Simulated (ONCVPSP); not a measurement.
**neptunium: one change to an ONCV potential, before and after**

| Quantity | Value |
| --- | --- |
| Element | Np (Z = 93) |
| Generator | ONCVPSP 4.0.1 |
| Type | optimised norm-conserving Vanderbilt (ONCV) |
| Functional | LDA (Perdew-Wang 92) |
| Relativity | fully relativistic |
| Frozen core | [Xe] 4f14 5d10 |
| Valence charge | 15 |
| Reference configuration | 5f4 6s2 6p6 6d1 7s2 |
| Partial waves | 6s+7s: rc 2.45 bohr, ncon 4, nbas 7, qcut 6 1/bohr, 3 projectors, debl 1.2 Ha; 6p: rc 2.45 bohr, ncon 4, nbas 8, qcut 5.2 1/bohr, 2 projectors, debl 1.6 Ha; 6d: rc 3.35 bohr, ncon 4, nbas 8, qcut 4 1/bohr, 3 projectors, debl 3.4 Ha; 5f: rc 1.40 bohr, ncon 4, nbas 9, qcut 14.4 1/bohr, 3 projectors, debl 2.7 Ha |
| Local potential | polynomial inside 1.00 bohr (lpopt 5, dvloc0 1 Ha) |
| Core correction | none |

Open shells are filled in proportion to 2j + 1.

All-electron outer shells of the reference configuration (LDA (PZ), scalar-relativistic, ld1.x):

```
shell  level (eV)  outermost node (bohr)  outermost maximum (bohr)
   5d     -104.67                   0.42                      0.78
   6s      -50.18                   0.76                      1.31
   6p      -24.13                   0.87                      1.58
   7s       -4.48                   1.71                      3.38
   5f       -4.41                   0.43                      1.02
   6d       -2.42                   1.05                      2.38
```

Change: f: qcut 12.8.

Cutoffs: the cutoffs (Ha) at which the residual kinetic energy of the hardest occupied pseudo-wave falls to 1 and 0.1 mHa per electron; they do not see the model core or the augmentation charge, which bear on the density cutoff. Errors are all-electron minus pseudo energies relative to the spin-unpolarised reference configuration.

Q: Predict the effect on cutoff, ghosts and configuration errors.

A: The potential gets softer (63 Ha and 73 Ha → 57 Ha and 65 Ha); both files keep a bound ghost (p, s); the errors of the 3 common tests hardly move. The waves are optimised to have the least kinetic energy above qcut, so the cutoff follows it (qcut²/2 in Ha).

| quantity | base | changed |
| --- | --- | --- |
| cutoff, loose | 63 Ha | 57 Ha |
| cutoff, tight | 73 Ha | 65 Ha |
| loose cutoff by channel | s 11 Ha, p 9.0 Ha, d 5.1 Ha, f 63 Ha | s 11 Ha, p 9.0 Ha, d 5.1 Ha, f 57 Ha |
| bound ghosts | s, p3/2, p1/2 | s, p3/2, p1/2 |
| GHOST(+) flags under 300 eV | d5/2 at 133.3 eV, d3/2 at 159.2 eV | d5/2 at 133.3 eV, d3/2 at 159.2 eV |
| tests with a reliable result | 3 of 4 | 3 of 4 |
| error for 5f4 6s2 6p6 6d1 7s1, meV [ΔE 7.05 eV] | 0.0 | 0.0 |
| error for 5f4 6s2 6p6 6d1 7s0, meV [ΔE 19.59 eV] | -0.3 | -0.3 |
| error for 5f4 6s2 6p5 6d1 7s2, meV [ΔE 29.50 eV] | -8.9 | -8.8 |
| s: phases at 2.49 bohr within 0.05 rad from the reference energy up to (Ha; the scan ends near 5) | to the end of the scan | to the end of the scan |
| p3/2: phases at 2.49 bohr within 0.05 rad from the reference energy up to (Ha; the scan ends near 5) | to the end of the scan | to the end of the scan |
| p1/2: phases at 2.49 bohr within 0.05 rad from the reference energy up to (Ha; the scan ends near 5) | 4.9 | 4.9 |
| d5/2: phases at 3.40 bohr within 0.05 rad from the reference energy up to (Ha; the scan ends near 5) | 4.9 | 4.9 |
| d3/2: phases at 3.40 bohr within 0.05 rad from the reference energy up to (Ha; the scan ends near 5) | to the end of the scan | to the end of the scan |
| f7/2: phases at 1.42 bohr within 0.05 rad from the reference energy up to (Ha; the scan ends near 5) | to the end of the scan | to the end of the scan |
| f5/2: phases at 1.42 bohr within 0.05 rad from the reference energy up to (Ha; the scan ends near 5) | to the end of the scan | to the end of the scan |

 A true bound ghost makes a file unfit for plane-wave use even where its test errors are small: the radial tests pick states by their node count and pass the ghost by.

The phases are scanned on a grid, which can step over a narrow ghost, so a range of agreement may be shorter than given.

Two timed runs behind this needed 13 s of wall time each, on one thread (processor not recorded).
